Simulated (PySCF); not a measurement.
CH6ClFOSi2, SMILES [Si@@](O)(Cl)(C)[SiH2]F.

Geometry optimised at B3LYP-D3(BJ)/def2-SVP. The structure was generated by enumeration; whether it is a known compound was not checked. One conformer was computed; it need not be the lowest.

Two levels are set side by side: TDDFT-PBE/def2-SVPD (PySCF) and TDDFT-B3LYP/def2-SVPD (PySCF). Vertical, same geometry. The lowest singlet is HOMO→LUMO 98 % with PBE and HOMO→LUMO 98 % with the other functional; states are paired by order. Differences are taken from unrounded values.

| quantity | TDDFT-B3LYP |
|---|---|
| lowest singlet excitation (eV) | 5.92 |
| lowest triplet excitation (TDA) (eV) | 5.33 |
| first bright state (f over 0.05) (eV) | 6.99 |
| its oscillator strength | 0.08 |

**Question.** What does TDDFT-PBE give, and how far is it from TDDFT-B3LYP? (The exact figures need the calculation; the answer reports its results.)

**Answer.** 
| quantity | TDDFT-PBE | TDDFT-PBE minus TDDFT-B3LYP |
|---|---|---|
| lowest singlet excitation (eV) | 5.40 | -0.52 |
| lowest triplet excitation (TDA) (eV) | 4.89 | -0.45 |
| first bright state (f over 0.05) (eV) | 6.46 | -0.53 |
| its oscillator strength | 0.07 | 0.00 |

A lower first singlet is the usual sign of a functional without exact exchange. Differences between two approximate levels are no errors against the true value.

Rough cost on one machine, each run with all the roots and properties that it gave: TDDFT-B3LYP against TDDFT-PBE about 4 times.
